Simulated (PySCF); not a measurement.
Values are calculated unless marked as measured or tabulated.
## Ge4H9O2

Ge4H9O2 is a small molecule (built as: Ge site whose three back bonds go to GeH3, OGeH3, OGeH3), neutral, doublet. The structure, one conformer, was relaxed in the gas phase by PBE0-D3(BJ)/def2-SVP. No frequency run checks that it is a minimum.

SMILES: [GeH3][O][Ge]([GeH3])[O][GeH3]

```xyz
15

Ge   -0.222    0.385    1.273
Ge   -1.408    2.546    0.993
O    -1.079   -0.717    0.157
Ge   -0.960   -2.430   -0.301
O     1.390    0.678    0.567
Ge    2.306   -0.052   -0.774
H    -0.704    3.615    1.845
H    -2.868    2.399    1.456
H    -1.365    2.944   -0.494
H     0.469   -2.940   -0.017
H    -1.986   -3.230    0.522
H    -1.275   -2.505   -1.804
H     3.276    1.034   -1.265
H     1.342   -0.476   -1.901
H     3.074   -1.277   -0.243
```
Atoms count from 1 in this order.

EPR values by unrestricted B3LYP, IGLO-III on O, def2-TZVP-core on Ge, pcH-1 on H (-core: s and p functions uncontracted, three tight s functions added).

Question: Predict g and the largest hyperfine couplings. Where does the spin sit?

Answer: g = 1.9937, 2.0030, 2.0045. The spin sits on Ge1 (60 %, bonded to 1 Ge + 2 O) by Mulliken populations.
| atom | isotope | isotropic (MHz) | dipolar, principal values (MHz) |
| --- | --- | --- | --- |
| Ge1 | 73Ge | -249.4 | -44.3, 21.2, 23.1 |
| Ge2 | 73Ge | -96.8 | -22.8, 11.0, 11.8 |
| O5 | 17O | -32.6 | -30.7, 15.0, 15.7 |
| H9 | 1H | 59.8 | -3.3, 0.6, 2.6 |
| O3 | 17O | -8.7 | -34.6, 17.0, 17.6 |
| H8 | 1H | 7.9 | -3.3, -0.1, 3.5 |

Question: How do the isotropic couplings move with BHandHLYP?

Answer: Ge1 -249.4 to -266.2 MHz, Ge2 -96.8 to -95.0 MHz, O5 -32.6 to -35.9 MHz, H9 59.8 to 59.6 MHz.

Hyperfine couplings lack scalar relativity, which matters from Cu on.

Of two timed runs behind this (inputs of 15 atoms), the shorter needed 36 min of wall time and the longer 40 min, on one thread of Arm Neoverse V2. The hosts were shared with other jobs.
